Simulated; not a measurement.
Trend from V4+ to Db4+: ionisation energy by Delta-SCF between NIST ground configurations, and size. Method: non-relativistic Kohn-Sham, r2SCAN, spin-unpolarised, spherical densities, point nucleus; meta-GGA in the generalised Kohn-Sham scheme; computed with a radial shooting solver on a logarithmic mesh with Libxc functionals.

| species | configuration | configuration of the ion | IE (eV) | NIST (eV) | kind | -e(HOMO) (eV) | r at 0.001 e/bohr^3 (bohr) |
|---|---|---|---|---|---|---|---|
| V4+ | [Ar] 3d1 | [Ar] | 64.756 | 65.282 | exp. | 54.803 (3d) | 2.53 |
| Nb4+ | [Kr] 4d1 | [Kr] | 50.188 | 50.573 | exp. | 43.393 (4d) | 2.98 |
| Ta4+ | [Xe] 4f14 5d1 | [Xe] 4f14 | 48.192 | 48.27 | semi-emp. | 41.809 (5d) | 3.05 |
| Db4+ | [Rn] 5f14 6d1 | [Rn] 5f14 | 45.176 | 43 | theory | 39.455 (6d) | 3.26 |

Reference values: NIST Atomic Spectra Database (exp. = measured, semi-emp. = semi-empirical, theory = theoretical value adopted there). Relativity is left out here, which matters for elements this heavy. Spin polarisation and multiplet splitting are left out, so open shells lie too high by an amount that depends on their filling.

Beside tabulated values, note that spin-unpolarised runs miss the spin-polarisation part of the exchange energy of open shells.

Cost: 8 timed runs behind this needed 0.04 to 0.13 s of wall time each (median 0.09 s), on one thread (processor not recorded).
